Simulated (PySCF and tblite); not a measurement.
Results of a calculation; reference values are marked as such.
3 regioisomers of C5H7F3O2:

| isomer | SMILES |
| --- | --- |
| A | [F:1][C:2]([F:3])([F:4])[CH:5]1[O:6][CH2:7][CH2:8][CH2:9][O:10]1 |
| B | [F:1][C:2]([F:3])([F:4])[CH:5]1[CH2:6][O:7][CH2:8][O:9][CH2:10]1 |
| C | [F:1][C:2]([F:3])([F:4])[C@@H:5]1[CH2:6][CH2:7][O:8][CH2:9][O:10]1 |

Protocol: conformer search, at most 2 conformers an isomer, GFN2-xTB geometries, energies PBE0/pcSseg-1 (IEF-PCM, methanol) (D3(BJ) added where defined), GIAO shieldings PBE0/pcSseg-1 (IEF-PCM, methanol), weights at 298.15 K with GFN2-xTB thermal terms. Programs: PySCF with density fitting and tblite.

**Question.** What shifts does each isomer give (ppm; of two unlike H on one atom, a is the less shielded)?

**Answer.** 
A: ¹H (against TMS): 5.25 (H5, 1H), 4.50 (H7a/H9a, 2H), 4.16 (H7b/H9b, 2H), 2.18 (H8a, 1H), 1.36 (H8b, 1H). ¹³C (against TMS): 130.9 (C2), 100.6 (C5), 71.2 (C7/C9), 29.9 (C8). ¹⁹F (against CFCl3): -96.6 (F1/F3/F4).

B: ¹H (against TMS): 5.19 (H8a, 1H), 5.15 (H8b, 1H), 4.42 (H6a/H10a, 2H), 4.35 (H6b/H10b, 2H), 2.33 (H5, 1H). ¹³C (against TMS): 137.0 (C2), 97.6 (C8), 68.2 (C6/C10), 43.7 (C5). ¹⁹F (against CFCl3): -85.1 (F1/F3/F4).

C: ¹H (against TMS): 5.41 (H9a, 1H), 5.11 (H9b, 1H), 4.47 (H7a, 1H), 4.36 (H5, 1H), 4.03 (H7b, 1H), 2.11 (H6a, 1H), 1.62 (H6b, 1H). ¹³C (against TMS): 134.4 (C2), 97.7 (C9), 79.3 (C5), 69.4 (C7), 29.5 (C6). ¹⁹F (against CFCl3): -95.4 (F1/F3/F4).

Unscaled ¹⁹F shifts at such levels can be off by tens of ppm; differences between conformers or isomers are more reliable. Shifts are unscaled: against experiment ¹³C can be off by 15 ppm or more and ¹H by 0.8 ppm. The cap on conformers cut off some of the population, so the set may be incomplete.

The run behind this (17 atoms in its input) took 12 min of wall time on one thread of Intel Xeon 6975P-C, with a peak memory of 1.3 GiB. The host was shared, so the time is rough.
